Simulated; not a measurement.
Ideal-gas functions of `[BH3-][AsH3+]` at 600 K and 1 bar, from a frequency run at PBE0-D4/def2-TZVP.

Molar mass 91.78 g/mol, point group C3v (symmetry number 3), electronic degeneracy 1, moments of inertia 9.47, 59.985, 59.985 u Å². Harmonic wavenumbers (cm⁻¹, unscaled): 186, 335, 335, 452, 784, 784, 907, 1017, 1017, 1069, 1140, 1141, 2287, 2299, 2300, 2466, 2560, 2561.

Use S(trans) = R[1.5 ln M + 2.5 ln T − 1.1517]; rotational temperatures θ = 24.2544 K / I; S(rot) = R[ln(√π/σ · √(T³/θAθBθC)) + 1.5]; for each mode x = 1.438777 ν̃/T, S = R[x/(eˣ − 1) − ln(1 − e⁻ˣ)] and H = RT x/(eˣ − 1); 1 cm⁻¹ = 0.0119627 kJ/mol; R = 8.31446 J/(mol·K).

Q: By hand: the entropy, in J/(mol·K).

A: Translation 179.8. Rotation: θ = 2.5612, 0.4043, 0.4043 K, giving 91.5. Vibration, mode by mode: 15.10, 10.36, 10.36, 8.04, 4.19, 4.19, 3.32, 2.70, 2.70, 2.45, 2.14, 2.13, 0.22, 0.22, 0.22, 0.16, 0.13, 0.13, in all 68.7. Electronic 0.0. Sum 340.0 J/(mol·K).

Q: By hand: H − E and G − E in kJ/mol, counted from the electronic energy.

A: Zero-point energy ½ × 23640 × 0.0119627 = 141.4; thermal vibration 23.8; translation, rotation and pV give 4 RT = 20.0. H − E = 185.2 kJ/mol, and G − E = 185.2 − 600 × 340.0/1000 = -18.8 kJ/mol.

Vibration gives 20 % of the entropy.

Wall-clock times of runs on this molecule (8 atoms): PBE0-D4/def2-TZVP relaxation, 5.5 s; PBE0-D4/def2-TZVP vibrational analysis, 34 s. They ran on 4 threads of Arm Neoverse V1. The hosts were shared, and the program was a development build.
